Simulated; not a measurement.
Question: The mean radii <r> (bohr) of the occupied orbitals of an atom or ion are listed with their occupations. Calculated with a radial shooting solver on a logarithmic mesh with Libxc functionals: scalar-relativistic Kohn-Sham, PBE, spin-polarised, spherical densities, point nucleus.

| orbital | occ. | <r> |
|---|---|---|
| 1s up | 1 | 0.01503 |
| 1s down | 1 | 0.01503 |
| 2s up | 1 | 0.06322 |
| 2s down | 1 | 0.06322 |
| 2p up | 3 | 0.05800 |
| 2p down | 3 | 0.05800 |
| 3s up | 1 | 0.1631 |
| 3s down | 1 | 0.1631 |
| 3p up | 3 | 0.1660 |
| 3p down | 3 | 0.1660 |
| 3d up | 5 | 0.1506 |
| 3d down | 5 | 0.1506 |
| 4s up | 1 | 0.3565 |
| 4s down | 1 | 0.3565 |
| 4p up | 3 | 0.3816 |
| 4p down | 3 | 0.3816 |
| 4d up | 5 | 0.3987 |
| 4d down | 5 | 0.3986 |
| 4f up | 7 | 0.4069 |
| 4f down | 7 | 0.4067 |
| 5s up | 1 | 0.7667 |
| 5s down | 1 | 0.7662 |
| 5p up | 3 | 0.8661 |
| 5p down | 3 | 0.8656 |
| 5d up | 5 | 1.058 |
| 5d down | 4 | 1.057 |
| 6s up | 1 | 1.772 |
| 6s down | 1 | 1.772 |
| 6p up | 3 | 2.206 |
| 6p down | 2 | 2.208 |
| 7s up | 1 | 4.437 |

Name the element and its charge. Open shells, if any, are filled with parallel spins first.

Answer: Z = 86, radon, charge +1: Rn+ in [Xe] 4f14 5d9 6s2 6p5 7s1. The 1s radius gives Z: for a bare nucleus <r> = (2 gamma + 1)/(2Z) with gamma = sqrt(1 - (Z/c)^2), 0.01487 bohr for Z = 86, and screening makes it slightly larger (0.01503 here). The occupations add up to 85, and the charge is Z minus that.

The calculation behind this took 0.48 s (wall time) on one thread (processor not recorded).
